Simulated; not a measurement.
Reactions of CH5FSn, SMILES `[CH3][SnH2][F]`.

Calculated with an electronic-structure code (gas phase, PBE0-D4/def2-TZVP geometries, no zero-point term in ΔE). CCSD(T)/CBS adds triple-zeta CCSD(T) − MP2 to the extrapolated MP2 energy (def2 sets, frozen cores). This one scheme is used for every species, atoms too. Functionals use def2-TZVPP. No spin–orbit coupling; open shells (•) take unrestricted orbitals. Spin–orbit coupling would lower the free atoms: a little for C, F; strongly for Sn. Elements past krypton have def2 core potentials. Bonds to In, Sn are less sure, by a few kJ/mol each and by 10 to 20 or more in all where they break to atoms, as the def2 sets lack core-valence functions. Each species was taken in one conformer, which may not be the lowest.

```
                                                                                     reaction  PBE0-D4 (eV)  ωB97M-V (eV)  r2SCAN-D4 (eV)
`[CH3][SnH2][F]` + `CC(C)(C)[NH][In]([F])[F]` → `[CH3][SnH]([F])[NH]C(C)(C)C` + `[F][InH][F]`         -0.03         -0.05           -0.02
                                           `[CH3][SnH2][F]` → `[CH2]` (triplet) + `[F][SnH3]`          4.82          4.88            4.63
                         `[CH3][SnH2][F]` + `CC(O)(F)C=O` → `[CH3][SnH2][CH]=O` + `CC(O)(F)F`          0.96          1.00            0.99
                                        `[CH3][SnH2][F]` + `OCCBF` → `[F][SnH2][F]` + `CBCCO`          0.80          0.81            0.76
                                `[CH3][SnH2][F]` + `OC(F)(F)F` → `[F][SnH2][O]C(F)(F)F` + CH₄         -0.52         -0.58           -0.63
                                                            `[CH3][SnH2][F]` → `F[CH2][SnH3]`          1.77          1.81            1.85
                  `[CH3][SnH2][F]` + `[CH3][In]([F])[F]` → `C[CH2][In]([F])[F]` + `[F][SnH3]`          0.46          0.49            0.48
                                             `[CH3][SnH2][F]` + HCl → `[CH3][SnH2][Cl]` + H–F         -0.42         -0.36           -0.34
                     `[CH3][SnH2][F]` + `[F][Al]([F])[SH]` → `C[S][Al]([F])[F]` + `[F][SnH3]`          0.52          0.55            0.54
                                                      `[CH3][SnH2][F]` → C• + F• + 5 H• + Sn•         25.87         26.13           26.10
```

Task: Give the CCSD(T)/CBS values in the same order. (An estimate is asked.)

Result: the program gave: -0.01, 4.92, 1.07, 0.81, -0.58, 1.92, 0.53, -0.41, 0.62, 26.38 eV.

Largest T1 diagnostic: 0.017, for `[F][InH][F]`.

Wall-clock times of runs on species here (2 to 22 atoms): PBE0-D4/def2-TZVPP single point (23 runs), 0.15 to 7.5 s each on 2 to 6 threads, plus one NVIDIA H100 GPU for 2 of the runs; B97M-V/def2-TZVPP single point (19 runs), 0.45 to 22 s each on 2 to 6 threads, plus one NVIDIA H100 GPU for 2 of the runs; PBE0-D4/def2-TZVP relaxation (23 runs), 0.65 s to 2.4 min each on 2 to 6 threads, plus one NVIDIA H100 GPU for 3 of the runs; PBE0-D4/def2-TZVP vibrational analysis (17 runs), 1.2 s to 4.4 min each on 2 to 4 threads. They ran on various AMD EPYC, Arm Neoverse and Intel Xeon processors (where recorded). Some hosts and some GPUs were shared with other jobs. The program was a development build.
